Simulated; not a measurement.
Reactions of C$_{2}$H$_{9}$BOSi, SMILES `B[SiH](C)OC`.

Isolated molecules relaxed with PBE0-D4/def2-TZVP; ΔE leaves out vibrations. CCSD(T)/CBS adds triple-zeta CCSD(T) − MP2 to the extrapolated MP2 energy (def2 sets, frozen cores). This one scheme is used for every species. Functionals use def2-TZVPP. Elements past krypton have def2 core potentials. For Sn outer-core shells are correlated without core-valence functions, which leaves a few kJ/mol of doubt a bond. One conformer a species, not always the lowest.

```json
{"reaction": "`B[SiH](C)OC` + `CCCO` → `BOCCC` + `CO[SiH2]C`", "CCSD/CBS(def2) (kcal/mol)": "-42.7", "ωB97M-V (kcal/mol)": "-44.1", "PBE-D4 (kcal/mol)": "-41.6", "CCSD(T)/CBS(def2) (kcal/mol)": "-43.0"}
{"reaction": "`B[SiH](C)OC` + `C=N` → `B[SiH](C)N=C` + CH₃OH", "CCSD/CBS(def2) (kcal/mol)": "12.9", "ωB97M-V (kcal/mol)": "12.7", "PBE-D4 (kcal/mol)": "10.9", "CCSD(T)/CBS(def2) (kcal/mol)": "12.7"}
{"reaction": "`B[SiH](C)OC` → `B[SiH2]OCC`", "CCSD/CBS(def2) (kcal/mol)": "7.7", "ωB97M-V (kcal/mol)": "8.0", "PBE-D4 (kcal/mol)": "7.8", "CCSD(T)/CBS(def2) (kcal/mol)": "7.8"}
{"reaction": "`B[SiH](C)OC` + H–F → `CO[SiH](C)F` + BH₃", "CCSD/CBS(def2) (kcal/mol)": "-44.8", "ωB97M-V (kcal/mol)": "-45.8", "PBE-D4 (kcal/mol)": "-39.4", "CCSD(T)/CBS(def2) (kcal/mol)": "-44.0"}
{"reaction": "`B[SiH](C)OC` + HCl → `B[SiH](C)Cl` + CH₃OH", "CCSD/CBS(def2) (kcal/mol)": "-2.4", "ωB97M-V (kcal/mol)": "-2.8", "PBE-D4 (kcal/mol)": "-4.4", "CCSD(T)/CBS(def2) (kcal/mol)": "-2.5"}
{"reaction": "`B[SiH](C)OC` → `BOC[SiH2]C`", "CCSD/CBS(def2) (kcal/mol)": "-16.0", "ωB97M-V (kcal/mol)": "-18.3", "PBE-D4 (kcal/mol)": "-18.6", "CCSD(T)/CBS(def2) (kcal/mol)": "-16.8"}
{"reaction": "`B[SiH](C)OC` + `C=[N][SnH3]` → `B[SiH](C)N=C` + `C[O][SnH3]`", "CCSD/CBS(def2) (kcal/mol)": "7.0", "ωB97M-V (kcal/mol)": "7.1", "PBE-D4 (kcal/mol)": "6.2", "CCSD(T)/CBS(def2) (kcal/mol)": "7.0"}
{"reaction": "`B[SiH](C)OC` → `BC` + `CO[SiH]`", "CCSD/CBS(def2) (kcal/mol)": "35.8", "ωB97M-V (kcal/mol)": "33.1", "PBE-D4 (kcal/mol)": "34.8", "CCSD(T)/CBS(def2) (kcal/mol)": "36.1"}
{"reaction": "`B[SiH](C)OC` + `O[SiH]1C=N1` → `CO[SiH]1C=N1` + `B[SiH2]OC`", "CCSD/CBS(def2) (kcal/mol)": "25.2", "ωB97M-V (kcal/mol)": "25.1", "PBE-D4 (kcal/mol)": "24.4", "CCSD(T)/CBS(def2) (kcal/mol)": "25.5"}
{"reaction": "`B[SiH](C)OC` + `CNP` → `CN(C)P` + `B[SiH2]OC`", "CCSD/CBS(def2) (kcal/mol)": "15.3", "ωB97M-V (kcal/mol)": "15.4", "PBE-D4 (kcal/mol)": "14.7", "CCSD(T)/CBS(def2) (kcal/mol)": "15.0"}
```

Largest T1 diagnostic: 0.015, for `CO[SiH]`.

Wall times of runs on species here (2 to 14 atoms): PBE-D4/def2-TZVPP single point (23 runs), 0.2 to 3.5 s each; PBE0-D4/def2-TZVPP single point (23 runs), 0.15 to 4.8 s each; B97M-V/def2-TZVPP single point (20 runs), 0.45 to 12 s each; PBE0-D4/def2-TZVP relaxation (23 runs), 0.65 to 86 s each; CCSD(T)/def2-TZVPP single point (23 runs), 0.25 s to 5.8 min each; PBE0-D4/def2-TZVP vibrational analysis (20 runs), 1.2 s to 3.8 min each. They ran on 2 to 4 threads of various Arm Neoverse and Intel Xeon processors (where recorded). Some hosts were shared, and the program was a development build.
